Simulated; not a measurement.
Reaction (formal exchange of groups at the Si–C bond): `C[SiH2]CCCl` + `OCC(O)O` → `C[SiH2]C(O)O` + `OCCCCl`

Calculated with an electronic-structure code (gas phase, PBE0-D4/def2-TZVP geometries, no zero-point term in ΔE). CCSD(T)/CBS is the MP2 limit (def2-TZVPP, def2-QZVPP) plus CCSD(T) − MP2 in def2-TZVPP, frozen cores. DFT in def2-TZVPP. B3LYP here is the variant with VWN-RPA as its local correlation; programs differ in this. One conformer a species, not always the lowest.

**Question.** Is it downhill or uphill in electronic energy at CCSD(T)/CBS, and by how much? (An estimate is asked.)

**Answer.** Computed: Uphill: ΔE = +0.53 eV.

**Question.** What do these levels give: r2SCAN-D4, PBE0-D4, B3LYP-D4, ωB97M-V, B2PLYP, HF/def2-TZVPP, MP2/def2-TZVPP, CCSD/def2-TZVPP, CCSD(T)/def2-TZVPP, HF/def2-QZVPP, MP2/def2-QZVPP, HF/CBS(def2)? (Estimate.)

**Answer.** Computed: r2SCAN-D4 0.55, PBE0-D4 0.54, B3LYP-D4 0.50, ωB97M-V 0.54, B2PLYP 0.51, HF/def2-TZVPP 0.53, MP2/def2-TZVPP 0.57, CCSD/def2-TZVPP 0.54, CCSD(T)/def2-TZVPP 0.55, HF/def2-QZVPP 0.52, MP2/def2-QZVPP 0.56, HF/CBS(def2) 0.52 eV.

Largest T1 diagnostic among the species: 0.011.

From PBE to PBE0 (25 % exact exchange), in def2-TZVPP and without D4, ΔE moves by +0.04 eV.

Wall-clock times of runs on species here (11 to 14 atoms): PBE0-D4/def2-TZVPP single point (4 runs), 2.4 to 3.9 s each; CCSD(T)/def2-TZVPP single point (4 runs), 2 to 11 min each. They ran on 4 threads of various Arm Neoverse and Intel Xeon processors. The hosts were shared, so the times are rough. The program was a development build.
